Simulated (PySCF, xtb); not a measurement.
Si(H)(F)(OMe)(NH2) (CH6FNOSi), SMILES CO[SiH](N)F.

GFN2-xTB run with xtb 6.7.1 at its own geometry gives an orbital gap of 6.99 eV and a dipole moment of 1.17 D.

Geometry: B3LYP-D3(BJ)/def2-SVP. This is a generated structure with no PubChem entry under its InChIKey; it may be hypothetical. Other conformers were not sampled.

Question: What does PBE/def2-TZVP run with PySCF give? (An estimate is asked for; the answer gives what the named calculation found.)

Answer: gap 6.53 eV (levels -6.44 and 0.09 eV), dipole 1.00 D.
